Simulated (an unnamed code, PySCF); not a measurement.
Process, species as SMILES: CC1=[C]C1 -> C1[C@]2C[C@@H]12
Geometries: B3LYP-D3(BJ)/def2-TZVP minima from the unnamed code (def2-SVP for the largest species), a single conformer each. At least one UHF reference is markedly spin-contaminated, which strains HF and MP2.

Quantity: isomerisation energy (0 K, with B3LYP-D3(BJ) harmonic zero-point energies), in eV. Frozen core in correlated methods unless marked; unrestricted references for open shells; no spin-orbit coupling. Non-relativistic. CBS marks a two-point X^-3 extrapolation of the correlation energy; Hartree-Fock from the larger set. [CCSD(T)-MP2]/basis is that difference in the basis named.

| level | program | isomerisation energy (eV) |
|---|---|---|
| HF/STO-3G | unnamed code | 0.00 |
| HF/cc-pVDZ | unnamed code | 0.08 |
| HF-D4/def2-TZVPD | PySCF + dftd4 | 0.08 |
| PBE-D4/def2-TZVPD | unnamed code + dftd4 | … |
| B3LYP-D3(BJ)/def2-TZVPD | unnamed code + dftd3 | … |
| r2SCANh-D4/def2-TZVPD | unnamed code + dftd4 | -0.05 |
| MP2/cc-pVDZ | unnamed code | -0.12 |
| RI-MP2/CBS(cc-pVTZ,cc-pVQZ) | unnamed code | … |
| CCSD(T)/cc-pVDZ | unnamed code | 0.10 |
| RI-MP2/CBS(cc-pVTZ,cc-pVQZ)+[CCSD(T)-MP2]/cc-pVTZ | unnamed code | 0.07 |

Task: Some entries are withheld; supply them.

Result: 
- PBE-D4/def2-TZVPD, isomerisation energy (eV): 0.01
- B3LYP-D3(BJ)/def2-TZVPD, isomerisation energy (eV): 0.18
- RI-MP2/CBS(cc-pVTZ,cc-pVQZ), isomerisation energy (eV): -0.15

The unnamed code is a first-principles code.
